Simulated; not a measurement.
Q: The mean radii <r> (bohr) of the occupied orbitals of an atom or ion are listed with their occupations. Method: scalar-relativistic Kohn-Sham, r2SCAN, spin-polarised, spherical densities, finite nucleus; meta-GGA in the generalised Kohn-Sham scheme; Fermi nuclear charge, rms radius of each element as measured or else 0.836 A^(1/3) + 0.57 fm; computed with a radial shooting solver on a logarithmic mesh with Libxc functionals.

orbital  occ.      <r>
1s up       1  0.01280
1s down     1  0.01280
2s up       1  0.05370
2s down     1  0.05370
2p up       3  0.05065
2p down     3  0.05065
3s up       1   0.1386
3s down     1   0.1386
3p up       3   0.1438
3p down     3   0.1438
3d up       5   0.1312
3d down     5   0.1312
4s up       1   0.2987
4s down     1   0.2988
4p up       3   0.3233
4p down     3   0.3234
4d up       5   0.3349
4d down     5   0.3349
4f up       7   0.3276
4f down     7   0.3275
5s up       1   0.6166
5s down     1   0.6140
5p up       3   0.6950
5p down     3   0.6916
5d up       5   0.8067
5d down     5   0.8025
6s up       1    1.338
6s down     1    1.354
6p up       3    1.640
6p down     2    1.685
5f up       7    1.183
7s up       1    3.321
6d up       1    2.519
7s down     1    3.557

Name the element and its charge. Open shells, if any, are filled with parallel spins first.

A: Z = 96, curium, charge +1: Cm+ in [Hg] 5f7 6p5 6d1 7s2. The 1s radius gives Z: for a bare nucleus <r> = (2 gamma + 1)/(2Z) with gamma = sqrt(1 - (Z/c)^2), 0.01264 bohr for Z = 96, and screening makes it slightly larger (0.01280 here). The occupations add up to 95, and the charge is Z minus that.

Cost: the calculation behind this took 0.3 s on one thread (processor not recorded).
